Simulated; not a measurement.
Saddle point of C$_{2}$H$_{7}$FZn, closed shell (C₂H₆Zn ([CH3][Zn][CH3]) + HF → CH₃FZn ([CH3][Zn][F]) + CH₄; bonds formed: Zn1–F5, C2–H4; bonds broken: Zn1–C2, H4–F5), PBE0-D4/def2-TZVP structure:

```csv
atom,x (Å),y (Å),z (Å)
Zn1,-0.2935,-0.0690,-0.2098
C2,1.3105,1.0568,0.6267
C3,-1.3307,-1.6970,-0.3659
H4,0.4321,1.6075,-0.3334
F5,-0.4133,1.8004,-1.1128
H6,1.0409,0.9238,1.6782
H7,1.7488,2.0593,0.5594
H8,2.1183,0.3654,0.3723
H9,-2.3820,-1.4511,-0.5287
H10,-0.9814,-2.2845,-1.2180
H11,-1.2496,-2.3115,0.5321
```

Energies are electronic, without zero-point energy. Barriers and step energies count from the start structure reached by relaxing down the imaginary mode; all methods use the PBE0-D4 structures, on which another method's saddle can fall below an end. Computed with an electronic-structure code (basis: def2-TZVPP, with def2-QZVPP for the basis limit); correlated methods freeze the cores. The 3s and 3p shells of Cu and Zn are frozen; filled d shells are correlated. B3LYP uses VWN-RPA correlation. Extrapolation: Hartree–Fock as exp(−7.88 √X), correlation as X^−2.97.

| method | barrier (kcal/mol) | step energy (kcal/mol) |
| --- | --- | --- |
| SPW92 | 4.06 | -19.24 |
| PBE-D4 | 8.94 | -23.08 |
| BLYP-D4 | 10.98 | -26.38 |
| r2SCAN-D4 | 8.67 | -25.35 |
| B97M-V | 11.91 | -27.40 |
| PBE0-D4 | 10.66 | -23.15 |
| B3LYP-D4 | 11.97 | -26.16 |
| r2SCAN0-D4 | ? | -24.73 |
| BHLYP-D4 | 13.53 | -27.14 |
| CAM-B3LYP-D4 | 11.45 | -26.32 |
| wB97X-V | 11.65 | -25.75 |
| wB97M-V | 12.08 | -24.12 |
| B2PLYP | 12.63 | -25.76 |
| PBE-QIDH | ? | -23.38 |
| RPA on PBE | 13.33 | -24.20 |
| HF | ? | -31.27 |
| MP2 | 13.62 | -22.77 |
| CCSD | 14.45 | -24.70 |
| CCSD(T) | 13.24 | -23.73 |

Problem. Fill in the withheld barriers. (To be estimated.)

Solution. Computed: PBE-QIDH 12.04; r2SCAN0-D4 10.23; HF 18.55 kcal/mol. Each is the energy of the saddle less that of the start structure, by the same method.

For comparison, the barrier by CCSD(T) at an estimated basis limit (MP2 extrapolated from triple and quadruple zeta, plus CCSD(T) − MP2 in triple zeta) is 12.73 kcal/mol.

The T1 diagnostic stays at or below 0.015.

Labels in which every atom is bracketed show which atoms are joined, not bond orders.

For scale, one of the runs: CCSD(T)/def2-TZVPP, 255 basis functions, launched by `dft run in.yaml --threads 8 --pin off --events-out ev --progress --plain --max-ram 19148MiB`. Time: 110 s of wall clock on 8 CPU threads of an Arm Neoverse V2; the host was shared. Peak host memory: 5.9 GiB.
